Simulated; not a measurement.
Consider the substitution at a C–C bond: `C/C([SiH3])=C\N` + `CC(=N)S` → `C/N=C(\C)S` + `N/C=C/[SiH3]`.

Calculated with an electronic-structure code (gas phase, PBE0-D4/def2-TZVP geometries, no zero-point term in ΔE). CCSD(T)/CBS is the MP2 limit (def2-TZVPP, def2-QZVPP) plus CCSD(T) − MP2 in def2-TZVPP, frozen cores. Double bonds are as drawn, so ΔE can hold a change between cis and trans. DFT in def2-TZVPP. B3LYP here is the variant with VWN-RPA as its local correlation; programs differ in this. Each species was taken in one conformer, which may not be the lowest.

`C/C([SiH3])=C\N`:

Cartesian coordinates in Å:
```
C 0.649 1.348 -0.060
C -0.164 0.087 0.064
Si -1.949 0.155 0.507
C 0.413 -1.111 -0.135
N 1.741 -1.322 -0.406
H 1.148 1.418 -1.036
H 0.036 2.245 0.040
H 1.429 1.406 0.709
H -2.733 0.963 -0.473
H -2.178 0.793 1.837
H -2.505 -1.227 0.542
H -0.166 -2.026 -0.042
H 1.997 -2.196 -0.830
H 2.284 -0.534 -0.717
```

`CC(=N)S`:

Cartesian coordinates in Å:
```
C 0.434 -0.876 0.353
C 0.101 0.460 -0.227
N 1.003 1.213 -0.689
S -1.618 0.925 -0.230
H -0.081 -1.671 -0.191
H 0.119 -0.930 1.399
H 1.510 -1.030 0.290
H 0.638 2.092 -1.053
H -2.106 -0.183 0.348
```

`C/N=C(\C)S`:

Z-matrix (Å, degrees):
```
C
N 1 1.445
H 1 1.097 2 112.3
H 1 1.090 2 109.1 3 119.6
H 1 1.097 2 112.1 3 -120.9
C 2 1.262 1 118.3 3 59.1
S 6 1.764 2 120.1 1 179.9
C 6 1.501 2 126.6 1 -0.0
H 7 1.343 6 94.8 2 0.0
H 8 1.089 6 112.2 2 179.8
H 8 1.093 6 110.0 2 58.8
H 8 1.093 6 109.9 2 -59.2
```

`N/C=C/[SiH3]`:

Z-matrix (Å, degrees):
```
Si
C 1 1.836
H 1 1.490 2 108.5
H 1 1.491 2 112.7 3 120.0
H 1 1.491 2 112.4 3 -119.9
C 2 1.343 1 121.9 3 -1.4
H 2 1.090 1 120.0 3 179.3
N 6 1.367 2 126.9 1 -176.6
H 6 1.088 2 119.9 1 0.5
H 8 1.006 6 117.8 2 -14.8
H 8 1.004 6 118.1 2 -160.1
```

| level | ΔE (kJ/mol) | difference from CCSD(T)/CBS |
| --- | --- | --- |
| r2SCAN-D4 | 31.8 | -1.8 |
| PBE0-D4 | 31.4 | -2.2 |
| ωB97X-V | 28.6 | -5.0 |
| ωB97M-V | 30.6 | -3.0 |
| B2PLYP | 29.0 | -4.6 |
| r2SCAN | 31.4 | -2.2 |
| B3LYP | 26.6 | -7.0 |
| SCS-MP2/def2-TZVPP | 31.1 | -2.5 |
| CCSD(T)/def2-TZVPP | 32.3 | -1.3 |
| HF/def2-QZVPP | 25.4 | -8.2 |
| CCSD(T)/CBS | 33.6 | 0 |

Largest T1 diagnostic among the species: 0.013.

In def2-TZVPP, CCSD(T) changes the Hartree–Fock value by +7.2 kJ/mol (the triples alone add +0.8 kJ/mol) and MP2 changes it by +8.3 kJ/mol.

CCSD(T)/CBS has its own doubt, a few kJ/mol and more with outer-core shells, so smaller differences from it don't rank the levels.

Wall times of runs on species here (9 to 14 atoms): PBE0-D4/def2-TZVPP single point (4 runs), 1.2 to 3.1 s each on 2 to 4 threads; B97M-V/def2-TZVPP single point (2 runs), 3.5 to 10 s each on 2 threads; wB97X-V/def2-TZVPP single point (4 runs), 3 to 8.5 s each on 2 to 4 threads; MP2/def2-QZVPP single point (4 runs), 8 to 28 s each on 2 to 4 threads; PBE0-D4/def2-TZVP relaxation (4 runs), 8 to 43 s each on 2 to 4 threads; CCSD(T)/def2-TZVPP single point (4 runs), 23 s to 5.3 min each on 2 to 4 threads. They ran on various AMD EPYC and Arm Neoverse processors. The hosts were shared, and the program was a development build.
